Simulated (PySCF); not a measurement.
cadmium atom (Cd), singlet (core potentials on Cd).

Here is a job for PySCF.
```python
from pyscf import gto, scf, dft, solvent

mol = gto.M(
    atom='''
Cd    0.00000000    0.00000000    0.00000000
''',
    basis='def2-tzvp',
    ecp={'Cd': 'def2-tzvp'},
    verbose=3,
)

mf = dft.RKS(mol)
mf.xc = 'pbe'
mf = mf.PCM()
mf.with_solvent.method = 'IEF-PCM'
mf.with_solvent.eps = 19.264
mf.kernel()
```

### Question
What does this run give for the total energy, HOMO energy, number of basis functions, HOMO-LUMO gap?

### Answer

| Property | Value |
|---|---|
| total energy | -167.7899 Eh |
| HOMO energy | -5.10 eV |
| number of basis functions | 40 |
| HOMO-LUMO gap | 4.58 eV |

A neutral, spherical atom feels the continuum only through the electron density that leaks out of the cavity. This artefact of the model raises the orbital energies, so the HOMO energy shouldn't be read as a real solvent shift.
